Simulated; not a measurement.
Fr13+, configuration [Xe] 4f14 5d6 (the NIST ground configuration). Method: non-relativistic Kohn-Sham, LDA (Slater exchange, Perdew-Wang correlation), spin-unpolarised, spherical densities, point nucleus; relativity is left out, which matters for an element this heavy; computed with a radial shooting solver on a logarithmic mesh with Libxc functionals.

Unscreened Slater integrals over Kohn-Sham orbitals (cm^-1).

integral,value
"F0(5d,5d)",210710
"F2(5d,5d)",112990
"F4(5d,5d)",77539
"F0(5d,5p)",220360
"F2(5d,5p)",117800
"G1(5d,5p)",149130
"G3(5d,5p)",94758
"F0(5d,5s)",224220
"G2(5d,5s)",115120
"F0(5d,4f)",265390
"F2(5d,4f)",73048
"F4(5d,4f)",35808
"G1(5d,4f)",21173
"G3(5d,4f)",22179
"G5(5d,4f)",18514
"F0(5p,5p)",231890
"F2(5p,5p)",125990
"F0(5p,5s)",236570
"G1(5p,5s)",164810
"F0(5p,4f)",286930
"F2(5p,4f)",86501
"G2(5p,4f)",25932
"G4(5p,4f)",24026
"F0(5s,5s)",241640
"F0(5s,4f)",296610
"G3(5s,4f)",27385
"F0(4f,4f)",515050
"F2(4f,4f)",264490
"F4(4f,4f)",170480
"F6(4f,4f)",124040

Derived for the open shells (J is the average intra-shell exchange parameter used in DFT+U). 5d: Racah B = F2/49 - 5 F4/441 = 1427 cm^-1, C = 35 F4/441 = 6154 cm^-1, C/B = 4.31, F4/F2 = 0.686, J = (F2 + F4)/14 = 13610 cm^-1.

The run behind this took 0.16 s on one thread (processor not recorded).
